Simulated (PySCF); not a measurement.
**Tl(CCH)3 at several levels of theory**

Computed with PySCF 2.14.0 (density fitting, no spin-orbit coupling) at the geometry relaxed with PBE:

```xyz
10
Tl(CCH)3 (singlet)
Tl    0.0000    0.0000   -0.7723
C     2.1318    0.0000   -0.7718
C     3.3613    0.0000   -0.7708
H     4.4443    0.0000   -0.7693
C    -1.0659    1.8462   -0.7718
C    -1.6806    2.9110   -0.7708
H    -2.2221    3.8489   -0.7693
C    -1.0659   -1.8462   -0.7718
C    -1.6807   -2.9110   -0.7708
H    -2.2222   -3.8489   -0.7693
```

```json
{"level": "PBE", "basis": "Tl def2-SVP with ECP60, C def2-SVP, H def2-SVP", "state": "singlet", "HOMO (eV)": "-6.81", "gap (eV)": "3.94", "charge on Tl1 (e)": "0.29", "dipole about the centre of mass (D)": "0.00", "largest force component (eV/Å)": "0.02"}
{"level": "HF", "basis": "the same", "state": "singlet", "HOMO (eV)": "-10.75", "gap (eV)": "11.40", "charge on Tl1 (e)": "0.91", "dipole about the centre of mass (D)": "0.00", "largest force component (eV/Å)": "3.35"}
{"level": "CAM-B3LYP", "basis": "the same", "state": "singlet", "HOMO (eV)": "-9.37", "gap (eV)": "8.09", "charge on Tl1 (e)": "0.37", "dipole about the centre of mass (D)": "0.00", "largest force component (eV/Å)": "1.51"}
{"level": "BLYP", "basis": "the same", "state": "singlet", "HOMO (eV)": "-6.58", "gap (eV)": "3.84", "charge on Tl1 (e)": "0.20", "dipole about the centre of mass (D)": "0.00", "largest force component (eV/Å)": "0.31"}
{"level": "PBE", "basis": "Tl def2-TZVP with ECP60, C def2-TZVP, H def2-TZVP", "state": "singlet", "HOMO (eV)": "-6.91", "gap (eV)": "3.94", "charge on Tl1 (e)": "0.70", "dipole about the centre of mass (D)": "0.00", "largest force component (eV/Å)": "0.81"}
{"level": "PBE", "basis": "Tl x2c-SVPall, C x2c-SVPall, H x2c-SVPall", "state": "singlet", "HOMO (eV)": "-6.79", "gap (eV)": "3.94", "charge on Tl1 (e)": "0.71", "dipole about the centre of mass (D)": "0.00", "largest force component (eV/Å)": "0.21"}
```

Charges are Mulliken's, which hang on the basis. The relaxation used the grid (50, 194), these runs (75, 302) or, all-electron (x2c bases, spin-free X2C Hamiltonian), (99, 590).

Task: What does B3LYP with Tl def2-SVP with ECP60, C def2-SVP, H def2-SVP give here?

Result: state singlet, HOMO (eV) -7.76, gap (eV) 5.39, charge on Tl1 (e) 0.35, dipole about the centre of mass (D) 0.00, largest force component (eV/Å) 1.11. Time: 7 s on 2 threads of Arm Neoverse V1, on a shared host, from an already converged density.

In the first row's basis the gap widens with exact exchange: 3.8 to 3.9 eV for BLYP, PBE (none); 5.4 eV for B3LYP (a fixed share); 8.1 to 11.4 eV for CAM-B3LYP, Hartree–Fock (rising or full at long range).
